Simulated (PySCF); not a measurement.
**Rh(SiCl3)(CO)4: computed shieldings and shifts**

Rh(SiCl3)(CO)4, C4Cl3O4RhSi.

Geometry (Å), atoms numbered from 1 in this order:
```xyz
13

Rh    0.0190   -0.0011   -0.6247
Si   -0.0163   -0.0180    1.7507
Cl    0.9167   -1.6755    2.5553
Cl    0.9197    1.6269    2.5767
Cl   -1.9437   -0.0202    2.4948
C     0.0350    0.0119   -2.5885
O     0.0407    0.0190   -3.7227
C     1.9573    0.0020   -0.4393
O     3.0911    0.0082   -0.3550
C    -0.9574    1.6726   -0.4399
O    -1.5310    2.6493   -0.3410
C    -0.9615   -1.6757   -0.4642
O    -1.5390   -2.6515   -0.3799
```

GIAO calculations in PySCF 2.14 on the PBE0-D3(BJ)/def2-SVP structure: isolated species, scalar relativity only through the core potential, equivalent atoms averaged; basis pcSseg-1 (def2-TZVP on Rh).

**Question.** Give the isotropic shieldings (ppm) with B3LYP, PBE0.

**Answer.** 
```json
{"atoms": "Cl3/Cl4/Cl5", "environment": "chlorine bonded to Si", "B3LYP": "657", "PBE0": "675"}
{"atoms": "Si2", "environment": "silicon bonded to 3 Cl, Rh", "B3LYP": "240.1", "PBE0": "259.4"}
{"atoms": "O7/O9/O11/O13", "environment": "oxygen bonded to C", "B3LYP": "-97.2", "PBE0": "-95.8"}
{"atoms": "C6/C8/C10/C12", "environment": "carbon bonded to O, Rh", "B3LYP": "-29.3", "PBE0": "-24.4"}
{"atoms": "HOMO–LUMO gap (eV)", "environment": "–", "B3LYP": "5.91", "PBE0": "6.39"}
```

**Question.** And the chemical shifts, against references computed in the same way?

**Answer.** 
```tsv
atoms	nucleus, reference	B3LYP	PBE0
Cl3/Cl4/Cl5	³⁵Cl, HCl	273	268
Si2	²⁹Si, TMS	97.7	92.6
O7/O9/O11/O13	¹⁷O, H2O	431.2	430.4
C6/C8/C10/C12	¹³C, TMS	208.6	208.8
```

**Question.** Which part of the shielding of Cl3/Cl4/Cl5 depends on the functional?

**Answer.** Diamagnetic: B3LYP 1147, PBE0 1147 ppm; paramagnetic: B3LYP -490, PBE0 -472 ppm. The diamagnetic part, set mainly by inner electrons, hardly moves; the paramagnetic part goes with low-lying magnetically allowed excitations and carries the spread.

Rh is described by an effective core potential, so it has no shielding of its own here; spin–orbit effects on the atoms bonded to it, which can be large, are absent, and the values of these neighbours are rough. The averaged O atoms aren't alike in the static structure (σ from -115 to -91 ppm); the average presumes fast exchange among these sites. Unscaled 17O shifts of doubly bonded oxygen tend to come out too high, by tens of ppm or more. Experimental scales use liquid or dissolved standards, which lie at an offset from isolated H2O (liquid H2O: subtract about 36 ppm).

Wall-clock times with 13 atoms in the input: B3LYP/pcSseg-1 Rh:def2-TZVP NMR shielding, 79 s; PBE0/pcSseg-1 Rh:def2-TZVP NMR shielding, 99 s. They ran on one thread of Arm Neoverse V2. This isn't a like-for-like benchmark. The hosts were shared with other jobs, which can slow a run.
